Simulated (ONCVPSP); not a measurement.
**Configuration tests for Np (ONCV)**

* Element: neptunium
* Generator: ONCVPSP 4.0.1
* Type: optimised norm-conserving Vanderbilt (ONCV)
* Functional: PBE
* Relativity: scalar-relativistic
* Frozen core: [Xe] 4f14 5d10
* Valence charge: 15
* Reference configuration: 5f4 6s2 6p6 6d1 7s1 (charge +1)
* Partial waves: 6s+7s: rc 2.75 bohr, ncon 3, nbas 8, qcut 5.3 1/bohr, 2 projectors; 6p: rc 2.15 bohr, ncon 4, nbas 7, qcut 5.9 1/bohr, 2 projectors, debl 1.3 Ha; 6d: rc 3.60 bohr, ncon 4, nbas 8, qcut 4.7 1/bohr, 2 projectors, debl 3.5 Ha; 5f: rc 1.20 bohr, ncon 3, nbas 6, qcut 8.2 1/bohr, 2 projectors, debl 1.1 Ha
* Local potential: polynomial inside 0.75 bohr (lpopt 2, dvloc0 0 Ha)
* Core correction: Teter function fitted to the true core (icmod 2), fcfact 0.4

Energies are relative to the spin-unpolarised reference configuration 5f4 6s2 6p6 6d1 7s1; without spin polarisation the order of configurations can differ from experiment.

```
  valence configuration  charge  ΔE all-electron (eV)  error AE − PS (meV)
    5f4 6s2 6p6 6d0 7s0      +3                30.602                  -15
5f4 6s2 6p6 6d1.5 7s1.5       0                -5.780                 +2.9
```

Problem. What are ΔE and the potential's error for 5f4 6s2 6p6 6d1 7s2?

Solution. ΔE = -6.817 eV all-electron; the error (AE − PS) is +3.2 meV.

Problem. What are ΔE and the potential's error for 5f4 6s2 6p6 6d1 7s0?

Solution. ΔE = 12.254 eV all-electron; the error (AE − PS) is -7.4 meV.

Note: ghosts flagged at negative energy: s at -312.9 eV, p at -183.9 eV; GHOST(+) flagged for d at 1.87 eV. A true bound ghost makes a file unfit for plane-wave use.

The ONCVPSP run behind this took 7.8 s (wall time) on one thread (processor not recorded).
